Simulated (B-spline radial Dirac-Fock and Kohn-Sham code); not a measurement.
Method: Dirac-Fock energy differences between relaxed states, corrected for Breit and QED terms. Computed with a radial atomic solver. Correlation energy is missing from these numbers.

Q: Identify the element and charge state from the binding energies below (tabulated ground configuration; the least bound level is included).

```csv
level,binding energy (eV)
K,162124.3
L1,38833.2
L3,31052.8
M1,15476.6
"M2,3",13911.7
```

A: Lr⁸⁸⁺: Z = 103 with 15 electrons, [Ne] 3s2 3p3. The hydrogen-like estimate √(E/Ry) = 109.2 for the K level lies 6.2 above Z (screening lowers it, relativity raises it); the outermost level, at 13911.7 eV, fixes the charge.
